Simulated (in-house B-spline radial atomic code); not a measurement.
The outermost shell (largest non-relativistic mean radius) with and without relativity; Dirac values are averaged over j. Computed with a B-spline radial code for spherical atoms: non-relativistic Hartree-Fock and Dirac-Hartree-Fock, averages of the configuration (point nuclei without relativity, finite nuclei with it).

For ions that NIST doesn't list, the configuration is carried over from the isoelectronic series.

```
 ion      configuration  outermost shell  radius non-relativistic (bohr)  radius Dirac (bohr)  radius change (%)  level non-relativistic (eV)  level Dirac (eV)  spin-orbit splitting (eV)
 K5+       [Ne] 3s2 3p2               3p                          1.2038               1.2024           -0.12039                      -97.730           -97.785                    0.38303
Zn5+           [Ar] 3d7               3d                         0.72844              0.73065            0.30277                     -113.419           -112.79                    0.47352
Zr5+  [Ar] 3d10 4s2 4p5               4p                          1.2954               1.2869           -0.65956                      -96.778           -97.216                      2.106
Mo5+           [Kr] 4d1               4d                          1.4418                1.452            0.70595                      -68.665           -67.965                    0.31858
Rh5+           [Kr] 4d4               4d                          1.2487               1.2565            0.62739                      -79.663           -78.846                    0.56127
Te5+      [Kr] 4d10 5s1               5s                          1.9116               1.8481            -3.3193                      -66.787           -69.168                          -
Rg5+  [Rn] 5f14 6d5 7s1               7s                          2.5009               2.0653            -17.416                      -51.361           -63.477                          -
```

Cost: 14 timed runs behind this needed 0.03 to 1.7 s of wall time each (median 0.52 s), on one thread (processor not recorded).
